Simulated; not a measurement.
Species: Rg. Configuration: [Rn] 5f14 6d8 7s1 7p2 (a chosen configuration; the ground configuration is not known).

All-electron calculation, scalar-relativistic Kohn-Sham, exchange-only r2SCAN, spin-polarised, spherical densities, finite nucleus; open shells are filled with parallel spins first (spin-orbit coupling, left out, can overturn this in heavy ions); meta-GGA in the generalised Kohn-Sham scheme; Fermi nuclear charge, rms radius 6.05 fm (estimated from 0.836 A^(1/3) + 0.57 fm). Program: a radial shooting solver on a logarithmic mesh with Libxc functionals.

Energy parts (eV):
| part | energy |
|---|---|
| total | -1245717.81 |
| kinetic | 1635927.15 |
| electron-nucleus | -3308214.32 |
| Hartree | 444601.05 |
| exchange | -18031.68 |

Orbitals (lengths in bohr, moments of r in powers of bohr; r(90%) holds 90 % of the orbital's charge):
[
 {"orbital": "1s up", "occ.": "1", "eigenvalue (eV)": "-187676.3", "r(90%)": "0.0190", "<1/r>": "182.8", "<r^4>": "6.598e-08", "<r^2>": "0.0001452"},
 {"orbital": "1s down", "occ.": "1", "eigenvalue (eV)": "-187676.2", "r(90%)": "0.0190", "<1/r>": "182.8", "<r^4>": "6.598e-08", "<r^2>": "0.0001452"},
 {"orbital": "2s up", "occ.": "1", "eigenvalue (eV)": "-38079.35", "r(90%)": "0.0663", "<1/r>": "43.18", "<r^4>": "8.077e-06", "<r^2>": "0.002113"},
 {"orbital": "2s down", "occ.": "1", "eigenvalue (eV)": "-38079.24", "r(90%)": "0.0663", "<1/r>": "43.18", "<r^4>": "8.077e-06", "<r^2>": "0.002113"},
 {"orbital": "2p up", "occ.": "3", "eigenvalue (eV)": "-28798.20", "r(90%)": "0.0692", "<1/r>": "30.99", "<r^4>": "9.652e-06", "<r^2>": "0.002181"},
 {"orbital": "2p down", "occ.": "3", "eigenvalue (eV)": "-28798.09", "r(90%)": "0.0692", "<1/r>": "30.99", "<r^4>": "9.652e-06", "<r^2>": "0.002181"},
 {"orbital": "3s up", "occ.": "1", "eigenvalue (eV)": "-10198.54", "r(90%)": "0.161", "<1/r>": "15.43", "<r^4>": "0.0002871", "<r^2>": "0.01373"},
 {"orbital": "3s down", "occ.": "1", "eigenvalue (eV)": "-10198.50", "r(90%)": "0.161", "<1/r>": "15.43", "<r^4>": "0.0002871", "<r^2>": "0.01373"},
 {"orbital": "3p up", "occ.": "3", "eigenvalue (eV)": "-7713.616", "r(90%)": "0.178", "<1/r>": "12.13", "<r^4>": "0.0004214", "<r^2>": "0.01639"},
 {"orbital": "3p down", "occ.": "3", "eigenvalue (eV)": "-7713.580", "r(90%)": "0.178", "<1/r>": "12.13", "<r^4>": "0.0004214", "<r^2>": "0.01639"},
 {"orbital": "3d up", "occ.": "5", "eigenvalue (eV)": "-6170.582", "r(90%)": "0.169", "<1/r>": "10.92", "<r^4>": "0.0003402", "<r^2>": "0.01400"},
 {"orbital": "3d down", "occ.": "5", "eigenvalue (eV)": "-6170.506", "r(90%)": "0.169", "<1/r>": "10.92", "<r^4>": "0.0003402", "<r^2>": "0.01400"},
 {"orbital": "4s up", "occ.": "1", "eigenvalue (eV)": "-2906.310", "r(90%)": "0.333", "<1/r>": "6.737", "<r^4>": "0.005364", "<r^2>": "0.06138"},
 {"orbital": "4s down", "occ.": "1", "eigenvalue (eV)": "-2906.206", "r(90%)": "0.333", "<1/r>": "6.737", "<r^4>": "0.005364", "<r^2>": "0.06138"},
 {"orbital": "4p up", "occ.": "3", "eigenvalue (eV)": "-2100.389", "r(90%)": "0.376", "<1/r>": "5.513", "<r^4>": "0.008624", "<r^2>": "0.07725"},
 {"orbital": "4p down", "occ.": "3", "eigenvalue (eV)": "-2100.307", "r(90%)": "0.376", "<1/r>": "5.513", "<r^4>": "0.008623", "<r^2>": "0.07725"},
 {"orbital": "4d up", "occ.": "5", "eigenvalue (eV)": "-1510.366", "r(90%)": "0.397", "<1/r>": "4.929", "<r^4>": "0.01054", "<r^2>": "0.08346"},
 {"orbital": "4d down", "occ.": "5", "eigenvalue (eV)": "-1510.262", "r(90%)": "0.397", "<1/r>": "4.929", "<r^4>": "0.01054", "<r^2>": "0.08346"},
 {"orbital": "4f up", "occ.": "7", "eigenvalue (eV)": "-959.0671", "r(90%)": "0.390", "<1/r>": "4.565", "<r^4>": "0.009686", "<r^2>": "0.07581"},
 {"orbital": "4f down", "occ.": "7", "eigenvalue (eV)": "-958.9610", "r(90%)": "0.390", "<1/r>": "4.565", "<r^4>": "0.009684", "<r^2>": "0.07581"},
 {"orbital": "5s up", "occ.": "1", "eigenvalue (eV)": "-747.5142", "r(90%)": "0.651", "<1/r>": "3.164", "<r^4>": "0.07962", "<r^2>": "0.2398"},
 {"orbital": "5s down", "occ.": "1", "eigenvalue (eV)": "-747.2408", "r(90%)": "0.651", "<1/r>": "3.164", "<r^4>": "0.07964", "<r^2>": "0.2398"},
 {"orbital": "5p up", "occ.": "3", "eigenvalue (eV)": "-482.5101", "r(90%)": "0.755", "<1/r>": "2.603", "<r^4>": "0.1436", "<r^2>": "0.3196"},
 {"orbital": "5p down", "occ.": "3", "eigenvalue (eV)": "-482.2787", "r(90%)": "0.755", "<1/r>": "2.603", "<r^4>": "0.1436", "<r^2>": "0.3196"},
 {"orbital": "5d up", "occ.": "5", "eigenvalue (eV)": "-268.2745", "r(90%)": "0.868", "<1/r>": "2.225", "<r^4>": "0.2486", "<r^2>": "0.4116"},
 {"orbital": "5d down", "occ.": "5", "eigenvalue (eV)": "-268.0418", "r(90%)": "0.868", "<1/r>": "2.225", "<r^4>": "0.2481", "<r^2>": "0.4114"},
 {"orbital": "5f up", "occ.": "7", "eigenvalue (eV)": "-71.2273", "r(90%)": "1.10", "<1/r>": "1.780", "<r^4>": "0.6593", "<r^2>": "0.6219"},
 {"orbital": "5f down", "occ.": "7", "eigenvalue (eV)": "-70.8288", "r(90%)": "1.10", "<1/r>": "1.783", "<r^4>": "0.6452", "<r^2>": "0.6176"},
 {"orbital": "6s up", "occ.": "1", "eigenvalue (eV)": "-135.0686", "r(90%)": "1.35", "<1/r>": "1.430", "<r^4>": "1.467", "<r^2>": "1.020"},
 {"orbital": "6s down", "occ.": "1", "eigenvalue (eV)": "-134.2990", "r(90%)": "1.34", "<1/r>": "1.435", "<r^4>": "1.441", "<r^2>": "1.012"},
 {"orbital": "6p up", "occ.": "3", "eigenvalue (eV)": "-64.9779", "r(90%)": "1.71", "<1/r>": "1.094", "<r^4>": "3.816", "<r^2>": "1.614"},
 {"orbital": "6p down", "occ.": "3", "eigenvalue (eV)": "-63.4575", "r(90%)": "1.69", "<1/r>": "1.104", "<r^4>": "3.626", "<r^2>": "1.581"},
 {"orbital": "6d up", "occ.": "5", "eigenvalue (eV)": "-12.9393", "r(90%)": "2.65", "<1/r>": "0.7399", "<r^4>": "22.35", "<r^2>": "3.560"},
 {"orbital": "6d down", "occ.": "3", "eigenvalue (eV)": "-10.1170", "r(90%)": "2.55", "<1/r>": "0.7620", "<r^4>": "19.29", "<r^2>": "3.339"},
 {"orbital": "7s up", "occ.": "1", "eigenvalue (eV)": "-13.6145", "r(90%)": "3.55", "<1/r>": "0.5284", "<r^4>": "68.95", "<r^2>": "6.666"},
 {"orbital": "7s down", "occ.": "0", "eigenvalue (eV)": "-9.3216", "r(90%)": "3.51", "<1/r>": "0.5363", "<r^4>": "67.18", "<r^2>": "6.537"},
 {"orbital": "7p up", "occ.": "2", "eigenvalue (eV)": "-3.2835", "r(90%)": "5.67", "<1/r>": "0.3333", "<r^4>": "448.1", "<r^2>": "16.33"}
]

The highest occupied level is 7p up at -3.283 eV. The configuration is held as typed, so some empty levels lie below it. The electron density at the nucleus is 3.695e+07 e/bohr^3 (large components only). Summed over all electrons, <r^2> = 96.71 bohr^2, which gives a Langevin (diamagnetic) susceptibility term of -76.6 x 10^-6 cm^3/mol. The spin density at the nucleus is 1665 e/bohr^3 (1s 5, 2s -5, 3s 8, 4s 12, 5s 3, 6s -111, 7s 1753). The density falls to 0.001 e/bohr^3 at r = 5.01 bohr.

Timing: the calculation behind this needed 0.43 s on one thread (processor not recorded).
